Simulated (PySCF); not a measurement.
The aim was a calculation of C2H5Se, doublet, geometry from GFN2-xTB with WB97X/6-31G in PySCF.

PySCF was given this input:
```python
from pyscf import gto, scf, dft

mol = gto.M(
    atom='''
C     1.489566    0.138860   -0.615369
Se   -0.000098   -0.187665    0.396078
C    -1.346183    0.481564   -0.852423
H     2.428855   -0.132167   -0.167703
H     1.473352    0.991306   -1.272500
H    -1.182299    1.544749   -1.013232
H    -1.249403   -0.061793   -1.789159
H    -2.327478    0.315961   -0.417318
''',
    basis='6-31g',
    charge=0,
    spin=1,
    verbose=3,
)

mf = dft.UKS(mol)
mf.xc = 'wb97x'
mf.omega = 0
mf.kernel()
```

It wrote (shortened):

```
converged SCF energy = -2556.48995663021  <S^2> = 0.8482832  2S+1 = 2.0959802
```

Question: Find the mistake and give the fix.

Answer: mf.omega = 0 was set on a range-separated functional. The run ends without an error, but with the wrong result: -2556.48996 Eh against -2480.32117 Eh for the correct input (-76.17 Eh). Signs: <S^2> 0.85 in place of 0.75. Mend: drop the line.
```diff
 mf.xc = 'wb97x'
-mf.omega = 0
 mf.kernel()
```
